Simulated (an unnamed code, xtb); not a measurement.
# Relative energy of two isomers of C4H3F4N

We compare I, `C[C@](F)(C#N)C(F)(F)F`, a singlet, with II, `[H]/N=C(\C=C/F)C(F)(F)F`, a singlet. Both are isolated molecules in the gas phase, relaxed with PBE-D3(BJ)/def2-SVP; each stands in its lowest conformer found.

Q: Estimate which is lower in electronic energy at CCSD(T)/def2-SVP + ΔMP2/def2-TZVPP, and by roughly how much.

A: The CCSD(T)/def2-SVP + ΔMP2/def2-TZVPP calculation puts structure I lower, by 16.5 kcal/mol.

How the difference moves with the method:

```csv
level,geometry,E(II) − E(I) (kcal/mol),departure from the last row (kcal/mol),"job, with rough time for the two"
GFN2-xTB,GFN2-xTB,+6.7,−9.8,optimisation
HF/STO-3G,GFN2-xTB,+38.8,+22.3,"single point, 0.32 s"
r2SCAN-D4/def2-SVP,GFN2-xTB,+11.0,−5.5,"single point, 3 s"
PBE-D3(BJ)/def2-SVP,PBE-D3(BJ)/def2-SVP,+8.7,−7.8,"optimisation, 17 s"
HF/def2-SVP,PBE-D3(BJ)/def2-SVP,+16.7,+0.2,part of the CCSD(T) run
MP2/def2-SVP,PBE-D3(BJ)/def2-SVP,+22.1,+5.6,part of the CCSD(T) run
CCSD(T)/def2-SVP,PBE-D3(BJ)/def2-SVP,+18.2,+1.7,single point
CCSD(T)/def2-SVP + ΔMP2/def2-TZVPP,PBE-D3(BJ)/def2-SVP,+16.5,,"single point, 85 s"
```

As drawn, II has 1 N–H, 1 C=N, 1 C=C in place of 1 C–C, 1 C≡N, 1 C–H.

The levels shown agree on the order. The largest departure from CCSD(T)/def2-SVP + ΔMP2/def2-TZVPP is that of HF/STO-3G, 22.3 kcal/mol. The last row adds to CCSD(T) the change of the MP2 difference between the two basis sets, here −1.7 kcal/mol.

With thermal terms from frequencies at re-optimised GFN2-xTB minima (ideal gas, soft modes damped towards free rotors, one conformer each, 298.15 K, 1 atm): on the last row, ΔE + ΔZPE = +16.7, ΔH = +16.5, ΔG = +16.6 kcal/mol.

The correlated steps freeze 9 core orbitals. Mirror images aren't counted in ΔG. Codes used: unnamed code, xtb 6.7.1; the last row on 4 threads of Arm Neoverse V2 on a shared host.

Wall time of the runs with 12 atoms in the input: unnamed code (10 runs), 0.16 to 35 s each. They ran on 4 threads of Arm Neoverse V2. Each time covers all that its run computed. The machines were shared, so the times are rough. The unnamed code was a development build.
